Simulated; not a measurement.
`C=[CH][Ge]([F])([F])[F]` + HBr → `[F][Ge]([F])([F])[Br]` + `C=C` at 500 K and 1 bar (ligand exchange at a Ge–C bond).

Computed with an electronic-structure code on PBE0-D4/def2-TZVP structures; ΔE is electronic, products minus reactants. CBS: MP2 limit from def2 TZ/QZ plus the TZ coupled-cluster correction, frozen cores. This one scheme is used for every species. For Br, Ge outer-core shells are correlated without core-valence functions, which leaves a few kJ/mol of doubt a bond. Scalar relativity is left out up to krypton. One conformer a species, not always the lowest.

```csv
species,CCSD(T)/CBS energy (Eh),H − E (kJ/mol),S (J/(mol·K))
`C=[CH][Ge]([F])([F])[F]`,-2453.50292,178.7,428.5
HBr,-2573.91920,30.5,213.7
`[F][Ge]([F])([F])[Br]`,-4948.96178,59.7,386.2
`C=C`,-78.48111,155.1,245.3
```

H − E and S are ideal-gas, rigid-rotor, harmonic terms from PBE0-D4/def2-TZVP, for one conformer and one mirror image of each species. 1 Eh = 2625.50 kJ/mol, R = 8.31446 J/(mol·K).

**Question.** By hand: ΔE, ΔH, ΔS and ΔG.

**Answer.** ΔE = (-4948.96178) + (-78.48111) − (-2453.50292) − (-2573.91920) = -0.02077 Eh = -54.5 kJ/mol. Δ(H − E) = 59.7 + 155.1 − 178.7 − 30.5 = 5.6, so ΔH = -48.9 kJ/mol. ΔS = 386.2 + 245.3 − 428.5 − 213.7 = -10.7 J/(mol·K). ΔG = -48.9 − 500 × (-10.7)/1000 = -43.5 kJ/mol.

**Question.** By hand: the equilibrium constant, and the temperature at which ΔG would vanish if ΔH and ΔS stayed fixed.

**Answer.** log₁₀ K = −ΔG/(RT ln 10) = 4.5. ΔG = 0 at ΔH/ΔS = 4570 K, far beyond where these terms or the molecules hold.

The number of gas molecules stays the same, so ΔS is small and ΔH decides. A doubt of 5 kJ/mol in ΔE shifts log₁₀ K by 0.5 here. Other conformers and mirror images would add mixing entropy, several J/(mol·K) or more a flexible species. These are equilibria of isolated gas molecules and say nothing of rates. Largest T1 diagnostic: 0.013 (customary marks: 0.02 for closed shells, 0.045 for open ones).

Wall times of runs on species here (2 to 9 atoms): PBE0-D4/def2-TZVP relaxation (4 runs), 2.5 to 22 s each; PBE0-D4/def2-TZVP vibrational analysis (4 runs), 3.5 s to 2.1 min each. They ran on 2 to 4 threads of various AMD EPYC, Arm Neoverse and Intel Xeon processors. The hosts were shared, and the program was a development build.
